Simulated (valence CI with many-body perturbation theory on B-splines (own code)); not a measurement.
# Lv¹²⁺: E2, M1 decay

Level of theory: relativistic CI+MBPT: four valence electrons over a frozen Dirac-Fock core [Rn] 5f14, a basis of 9 s, 9 p, 10 d, 8 f, 5 g, 3 h, 1 i functions for each j, with the one-electron correlation potential Σ1 (screened to all orders), the two-electron term Σ2, the three-electron term Σ3, Breit, model QED; selected single and double excitations, second order for the rest, scaled by the run's own slope (own B-spline code, finite nucleus).

No measured spectrum was set against this ion. As an estimate, terms of the open shell hold to 2 to 4 % of their energy, and close levels can change places. Core correlation moves these levels by up to 16000 cm⁻¹, and in measured spectra 5 to 20 % of such shifts remained as error; rates that hang on mixing are uncertain with them. The list stops below the first excitations out of the core. The start configuration was taken from a lighter ion of the sequence.

Lines 51 to 100 of 120 in falling wavelength, among levels below 375770 cm⁻¹, chosen from the decays that carry over 1 % of a level's rate. Wavelengths and rates use the calculated energies, so an error of 3000 cm⁻¹ moves a line at 1649 Å by 4.9 % and its rate by three times that or more. Electric multipoles are in the length gauge, E1 and E2 with the static RPA response of the core. S is in atomic units (e²a₀⁴ for E2 and M2, e²a₀⁶ for E3), for M1 in squared Bohr magnetons. Weak lines are less certain than strong ones. Lines between different terms over intervals too small for the method are left out, as are lines whose strength nearly cancels.

Levels are named by their leading jj configuration (3d3/2^4 stands for four electrons in 3d with j = 3/2), which in mixed levels can hold well under half, so a name can repeat and another be missing. Letters in brackets count levels of one name in rising energy.

| λ vac (Å) | Upper | Lower | Type | A (s⁻¹) | S (a.u.) |
| --- | --- | --- | --- | --- | --- |
| 1649 | (6d3/2^2 6d5/2^2) J=4 [b] | (6d3/2^3 6d5/2) J=3 | M1 | 6.96e+02 | 1.04e+00 |
| 1639 | (6d3/2 6d5/2^3) J=4 [b] | (6d3/2^2 6d5/2^2) J=4 [c] | M1 | 1.37e+03 | 2.02e+00 |
| 1638 | (6d3/2^2 6d5/2^2) J=2 [a] | (6d3/2^3 6d5/2) J=1 | M1 | 4.83e+03 | 3.93e+00 |
| 1632 | (6d3/2 6d5/2^3) J=2 [a] | (6d3/2^2 6d5/2^2) J=3 [b] | M1 | 2.02e+03 | 1.63e+00 |
| 1630 | (6d3/2 6d5/2^3) J=4 [a] | (6d3/2^2 6d5/2^2) J=4 [a] | M1 | 5.39e+03 | 7.79e+00 |
| 1606 | (6d3/2 6d5/2^3) J=5 | (6d3/2^2 6d5/2^2) J=5 | M1 | 1.18e+03 | 2.00e+00 |
| 1588 | (6d3/2 6d5/2^3) J=3 [b] | (6d3/2^2 6d5/2^2) J=4 [b] | M1 | 6.81e+02 | 7.07e-01 |
| 1584 | (6d3/2 6d5/2^3) J=1 [b] | (6d3/2^2 6d5/2^2) J=2 [c] | M1 | 1.79e+03 | 7.89e-01 |
| 1577 | (6d3/2 6d5/2^3) J=3 [b] | (6d3/2^2 6d5/2^2) J=2 [b] | M1 | 9.34e+02 | 9.51e-01 |
| 1575 | (6d3/2^2 6d5/2^2) J=3 [b] | (6d3/2^3 6d5/2) J=2 | M1 | 7.96e+01 | 8.07e-02 |
| 1564 | (6d3/2^2 6d5/2^2) J=3 [b] | (6d3/2^3 6d5/2) J=4 | M1 | 1.81e+03 | 1.79e+00 |
| 1561 | (6d3/2 6d5/2^3) J=6 | (6d3/2^2 6d5/2^2) J=5 | M1 | 2.06e+03 | 3.77e+00 |
| 1560 | (6d3/2 6d5/2^3) J=3 [c] | (6d3/2^2 6d5/2^2) J=2 [c] | M1 | 1.37e+03 | 1.35e+00 |
| 1550 | (6d3/2 6d5/2^3) J=3 [b] | (6d3/2^2 6d5/2^2) J=3 [b] | M1 | 1.98e+03 | 1.92e+00 |
| 1548 | (6d3/2^2 6d5/2^2) J=2 [b] | (6d3/2^3 6d5/2) J=2 | M1 | 7.42e+02 | 5.10e-01 |
| 1548 | (6d3/2^2 6d5/2^2) J=2 [b] | (6d3/2^3 6d5/2) J=2 | E2 | 1.16e+01 | 4.61e-01 |
| 1540 | (6d3/2 6d5/2^3) J=3 [a] | (6d3/2^2 6d5/2^2) J=2 [a] | M1 | 5.00e+03 | 4.74e+00 |
| 1538 | (6d3/2^2 6d5/2^2) J=4 [b] | (6d3/2^3 6d5/2) J=2 | E2 | 8.20e+00 | 5.67e-01 |
| 1538 | (6d3/2^3 6d5/2) J=2 | (6d3/2^4) J=0 | E2 | 1.74e+01 | 6.69e-01 |
| 1527 | (6d3/2^2 6d5/2^2) J=4 [b] | (6d3/2^3 6d5/2) J=4 | M1 | 2.54e+01 | 3.02e-02 |
| 1502 | (6d3/2 6d5/2^3) J=2 [a] | (6d3/2^2 6d5/2^2) J=1 | M1 | 9.19e+02 | 5.77e-01 |
| 1446 | (6d3/2 6d5/2^3) J=2 [b] | (6d3/2^2 6d5/2^2) J=2 [c] | M1 | 2.03e+03 | 1.14e+00 |
| 1444 | (6d3/2 6d5/2^3) J=5 | (6d3/2^2 6d5/2^2) J=4 [a] | M1 | 6.95e+02 | 8.54e-01 |
| 1425 | (6d3/2 6d5/2^3) J=1 [a] | (6d3/2^2 6d5/2^2) J=2 [a] | M1 | 4.28e+03 | 1.38e+00 |
| 1413 | (6d3/2 6d5/2^3) J=1 [a] | (6d3/2^2 6d5/2^2) J=0 [a] | M1 | 4.00e+03 | 1.26e+00 |
| 1343 | (6d3/2^2 6d5/2^2) J=2 [c] | (6d3/2^3 6d5/2) J=3 | M1 | 3.59e+03 | 1.61e+00 |
| 1334 | (6d3/2 6d5/2^3) J=2 [a] | (6d3/2^2 6d5/2^2) J=3 [a] | M1 | 1.92e+03 | 8.44e-01 |
| 1292 | (6d3/2 6d5/2^3) J=1 [b] | (6d3/2^2 6d5/2^2) J=2 [b] | M1 | 1.59e+02 | 3.83e-02 |
| 1283 | (6d3/2 6d5/2^3) J=3 [c] | (6d3/2^2 6d5/2^2) J=4 [b] | M1 | 1.63e+02 | 8.92e-02 |
| 1279 | (6d3/2 6d5/2^3) J=3 [b] | (6d3/2^2 6d5/2^2) J=3 [a] | M1 | 5.26e+02 | 2.86e-01 |
| 1268 | (6d3/2^2 6d5/2^2) J=2 [c] | (6d3/2^3 6d5/2) J=2 | M1 | 1.27e+03 | 4.80e-01 |
| 1261 | (6d3/2 6d5/2^3) J=2 [a] | (6d3/2^2 6d5/2^2) J=2 [a] | M1 | 7.83e+01 | 2.91e-02 |
| 1261 | (6d3/2 6d5/2^3) J=3 [b] | (6d3/2^2 6d5/2^2) J=4 [a] | M1 | 6.93e+02 | 3.60e-01 |
| 1256 | (6d3/2^2 6d5/2^2) J=4 [c] | (6d3/2^3 6d5/2) J=3 | M1 | 1.29e+03 | 8.51e-01 |
| 1247 | (6d3/2^2 6d5/2^2) J=2 [b] | (6d3/2^3 6d5/2) J=1 | M1 | 2.20e+02 | 7.92e-02 |
| 1241 | (6d3/2 6d5/2^3) J=0 | (6d3/2^2 6d5/2^2) J=1 | M1 | 3.64e+03 | 2.58e-01 |
| 1227 | (6d3/2 6d5/2^3) J=4 [b] | (6d3/2^2 6d5/2^2) J=3 [b] | M1 | 1.49e+03 | 9.15e-01 |
| 1212 | (6d3/2 6d5/2^3) J=3 [b] | (6d3/2^2 6d5/2^2) J=2 [a] | M1 | 1.39e+02 | 6.42e-02 |
| 1205 | (6d3/2 6d5/2^3) J=2 [b] | (6d3/2^2 6d5/2^2) J=4 [b] | E2 | 9.63e+01 | 1.09e+00 |
| 1199 | (6d3/2 6d5/2^3) J=2 [b] | (6d3/2^2 6d5/2^2) J=2 [b] | M1 | 1.14e+02 | 3.63e-02 |
| 1193 | (6d3/2 6d5/2^3) J=1 [b] | (6d3/2^2 6d5/2^2) J=1 | M1 | 8.83e+02 | 1.67e-01 |
| 1184 | (6d3/2^2 6d5/2^2) J=4 [c] | (6d3/2^3 6d5/2) J=4 | E2 | 2.76e+01 | 5.15e-01 |
| 1183 | (6d3/2 6d5/2^3) J=2 [b] | (6d3/2^2 6d5/2^2) J=3 [b] | M1 | 4.47e+02 | 1.37e-01 |
| 1119 | (6d3/2 6d5/2^3) J=4 [b] | (6d3/2^2 6d5/2^2) J=5 | M1 | 1.92e+03 | 8.99e-01 |
| 1113 | (6d3/2 6d5/2^3) J=2 [b] | (6d3/2^2 6d5/2^2) J=1 | M1 | 1.01e+03 | 2.59e-01 |
| 1090 | (6d3/2^2 6d5/2^2) J=2 [d] | (6d3/2^3 6d5/2) J=3 | E2 | 6.15e+01 | 4.23e-01 |
| 1090 | (6d3/2^2 6d5/2^2) J=2 [d] | (6d3/2^3 6d5/2) J=3 | M1 | 4.91e+01 | 1.18e-02 |
| 1074 | (6d3/2 6d5/2^3) J=3 [c] | (6d3/2^2 6d5/2^2) J=3 [a] | M1 | 4.39e+02 | 1.41e-01 |
| 1050 | (6d3/2 6d5/2^3) J=4 [b] | (6d3/2^2 6d5/2^2) J=3 [a] | M1 | 1.27e+02 | 4.93e-02 |
| 1040 | (6d3/2^2 6d5/2^2) J=2 [d] | (6d3/2^3 6d5/2) J=2 | M1 | 1.63e+02 | 3.40e-02 |

Time and hardware: the run behind this took 5.8 min on one thread of Intel Xeon at 2.3 GHz. The host was shared, so the time is rough.
